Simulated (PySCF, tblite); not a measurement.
Isomers of C8H7 (doublet state), one GFN2-xTB conformer each. Single-point energies are computed at B3LYP/pcH-1 (PySCF, gas phase, no added dispersion term), electronic only. GFN2-xTB treats the open shell by occupation alone, and not every SCF solution was tested for stability.

**Question.** Rank them by B3LYP/pcH-1 energy, lowest first (kcal/mol).
A. `C=[C]C#CC=C1CC1` [radical]
B. `[CH:1]#[C:2][C:3]#[C:4][CH2:5][C@H:6]1[CH:7][CH2:8]1` (doublet state) with C4–C5–C6–C7 -147°
C. `[CH:1]#[C:2][C@H:3]1[CH:4]=[CH:5][C:6]1[CH:7]=[CH2:8]` (doublet state) with C5–C6–C7–C8 -2°
D. `[CH:1]#[C:2][C:3]1[CH:4]=[CH:5][C@H:6]1[CH:7]=[CH2:8]` (doublet state) with C5–C6–C7–C8 -137°
E. `[CH:1]#[C:2][CH2:3][CH2:4][C:5]#[C:6][C:7]=[CH2:8]` (doublet state) with C2–C3–C4–C5 -179°
F. `[CH:1]#[C:2]/[C:3]=[CH:4]\[CH2:5][CH2:6][C:7]#[CH:8]` (doublet state) with C3–C4–C5–C6 -116°, C4–C5–C6–C7 -63°
G. `C=[C]C1=CC=CC=C1` [radical]
H. `[CH:1]#[C:2][C:3]#[C:4][CH2:5][CH2:6][C:7]=[CH2:8]` (doublet state) with C4–C5–C6–C7 180°, C5–C6–C7–C8 0°

**Answer.** G (0.0), C (62.0), D (62.0), A (69.9), E (76.5), F (81.0), H (85.2), B (93.3).

As drawn, the highest has a three-membered ring, which the lowest lacks. Neighbours under 5.0 kcal/mol apart (C#C[C@H]1C=C[C]1C=C and C#C[C]1C=C[C@H]1C=C; C#CCCC#C[C]=C and C#C/[C]=C\CCC#C; C#C/[C]=C\CCC#C and C#CC#CCC[C]=C) can change places with a better method, another conformer or zero-point energy. GFN2-xTB itself gives, in the same order: 0.0, 55.0, 57.5, 61.8, 74.9, 79.1, 87.4, 86.1. Both levels put the same isomer lowest; measured from each level's own lowest isomer, the values differ by up to 8.1 kcal/mol (C=[C]C#CC=C1CC1: 61.8 against 69.9).

**Question.** What happens when harmonic zero-point energies from GFN2-xTB frequencies are added?

**Answer.** 
```
             SMILES  ZPE (kcal/mol)  electronic (kcal/mol)  with ZPE (kcal/mol)
      C=[C]c1ccccc1            72.3                    0.0                  0.0
C#C[C@H]1C=C[C]1C=C            70.8                   62.0                 60.4
C#C[C]1C=C[C@H]1C=C            70.8                   62.0                 60.4
    C=[C]C#CC=C1CC1            69.8                   69.9                 67.3
      C#CCCC#C[C]=C            68.9                   76.5                 73.1
    C#C/[C]=C\CCC#C            69.3                   81.0                 78.0
      C#CC#CCC[C]=C            69.2                   85.2                 82.1
C#CC#CC[C@H]1[CH]C1            70.3                   93.3                 91.2
```

The zero-point energies span 3.4 kcal/mol. The order is unchanged.

Wall time of the runs with 15 atoms in the input: PySCF (8 runs), 55 s to 2.7 min each. They ran on one thread of various Arm Neoverse and Intel Xeon processors. The times give a sense of scale. The hosts were shared with other jobs, which can slow a run.
